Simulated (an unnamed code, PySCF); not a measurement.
Input for the unnamed code:
Unnamed-code input:
```yaml
crystal:
  periodic: [false, false, false]
  atoms:
    - {symbol: C, position_ang: [2.96317956, 1.18476801, 0.62094433]}
    - {symbol: C, position_ang: [2.58051972, 0.14879604, -0.42069068]}
    - {symbol: C, position_ang: [3.12348349, -1.23577095, -0.11563124]}
    - {symbol: O, position_ang: [1.13701180, 0.07292265, -0.49535854]}
    - {symbol: B, position_ang: [-0.00067885, -0.11858499, -0.06626367]}
    - {symbol: O, position_ang: [-1.13873377, -0.37372545, 0.32727405]}
    - {symbol: C, position_ang: [-2.58114361, -0.25777885, 0.35979258]}
    - {symbol: C, position_ang: [-2.94966756, 1.17557007, 0.69798031]}
    - {symbol: C, position_ang: [-3.13467295, -0.71885513, -0.97658708]}
    - {symbol: H, position_ang: [4.04299618, 1.30141968, 0.62563662]}
    - {symbol: H, position_ang: [2.64416335, 0.87004232, 1.61190495]}
    - {symbol: H, position_ang: [2.51665836, 2.14926755, 0.39275740]}
    - {symbol: H, position_ang: [2.88638168, 0.47338748, -1.42173933]}
    - {symbol: H, position_ang: [2.78595596, -1.95695273, -0.85557903]}
    - {symbol: H, position_ang: [4.20888899, -1.20479628, -0.13904308]}
    - {symbol: H, position_ang: [2.80656929, -1.56437349, 0.87144688]}
    - {symbol: H, position_ang: [-2.88903868, -0.93752440, 1.16238597]}
    - {symbol: H, position_ang: [-4.02838961, 1.25012099, 0.80012942]}
    - {symbol: H, position_ang: [-2.62858199, 1.85177994, -0.09098790]}
    - {symbol: H, position_ang: [-2.49586615, 1.48280959, 1.63679764]}
    - {symbol: H, position_ang: [-2.81582930, -0.05320582, -1.77532808]}
    - {symbol: H, position_ang: [-2.80706180, -1.72991203, -1.20459058]}
    - {symbol: H, position_ang: [-4.21986813, -0.71309059, -0.93264588]}
basis:
  gaussian:
    orbitals: STO-3G
hamiltonian:
  xc: revpbe
total_charge: 1
accuracy: high
```

**Question.** Convert this to an input for PySCF.

**Answer.** Several could match; the one computed here: 
```python
from pyscf import gto, scf, dft

mol = gto.M(
    atom='''
C     2.96317956    1.18476801    0.62094433
C     2.58051972    0.14879604   -0.42069068
C     3.12348349   -1.23577095   -0.11563124
O     1.13701180    0.07292265   -0.49535854
B    -0.00067885   -0.11858499   -0.06626367
O    -1.13873377   -0.37372545    0.32727405
C    -2.58114361   -0.25777885    0.35979258
C    -2.94966756    1.17557007    0.69798031
C    -3.13467295   -0.71885513   -0.97658708
H     4.04299618    1.30141968    0.62563662
H     2.64416335    0.87004232    1.61190495
H     2.51665836    2.14926755    0.39275740
H     2.88638168    0.47338748   -1.42173933
H     2.78595596   -1.95695273   -0.85557903
H     4.20888899   -1.20479628   -0.13904308
H     2.80656929   -1.56437349    0.87144688
H    -2.88903868   -0.93752440    1.16238597
H    -4.02838961    1.25012099    0.80012942
H    -2.62858199    1.85177994   -0.09098790
H    -2.49586615    1.48280959    1.63679764
H    -2.81582930   -0.05320582   -1.77532808
H    -2.80706180   -1.72991203   -1.20459058
H    -4.21986813   -0.71309059   -0.93264588
''',
    basis='sto-3g',
    charge=1,
    verbose=4,
)

mf = dft.RKS(mol)
mf.xc = 'revpbe'
mf.grids.atom_grid = (99, 590)
mf.grids.prune = None
mf.kernel()
```

Both were run: the unnamed code gave -406.964594 Eh and PySCF -406.964594 Eh, 0.000 mEh apart.
